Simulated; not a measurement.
Question: Charge is removed step by step from the 4s down level of Se2+, starting from [Ar] 3d10 4s(up 1, down 1) 4p2. Calculated with a radial shooting solver on a logarithmic mesh with Libxc functionals: non-relativistic Kohn-Sham, PBE, spin-polarised, spherical densities, point nucleus; open shells are filled with parallel spins first. At the starting occupation the eigenvalue is -35.609 eV. Estimate the energy to remove one whole electron from this level, the eigenvalue at the end, and how far E(n) bends from a straight line.

Answer: Delta-SCF 41.215 eV; final eigenvalue -46.773 eV; the deviation from the straight line is -1.421 eV at 0.5 electron removed, the largest on the grid computed. Slater's transition state (half an electron removed) gives 41.173 eV. Integrating minus the eigenvalue over the occupation (Janak's theorem) gives 41.204 eV. The mean slope of the eigenvalue, de/dn, is 11.2 eV per electron.

Cost: 5 timed runs behind this took 0.14 to 0.15 s of wall time each (median 0.15 s), on one thread (processor not recorded).
